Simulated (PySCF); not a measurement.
## MgAt⁻: from constants to spectrum

RHF-CCSD(T) constants of MgAt⁻, ¹Σ⁺ (singlet), closed shell (PySCF, scalar-relativistic core potentials, basis sets Mg def2-SVPD, At def2-SVPD with ECP60; masses 23.9850 and 209.9871 u):

* ωe: 139.9 cm⁻¹
* ωexe: 1.21 cm⁻¹
* Be: 0.081393 cm⁻¹
* αe: 0.000845 cm⁻¹

(1) What force constant and bond length do these constants imply?

(2) Estimate the centrifugal constant D from the Kratzer relation and find the Dunham coefficient a1.

Correlated steps freeze 5 core orbitals. Spin–orbit coupling is left out.

Answers

(1) Reduced mass μred = 21.526 u; k = 5.8918×10⁻⁷·μred·ωe² (u, cm⁻¹, mdyn/Å) = 0.248 mdyn/Å; Re = √(16.8576/(μred·Be)) (u, cm⁻¹, Å) = 3.102 Å.

(2) D = 4Be³/ωe² = 1.1e-07 cm⁻¹; a1 = −1 − αeωe/(6Be²) = -3.97.
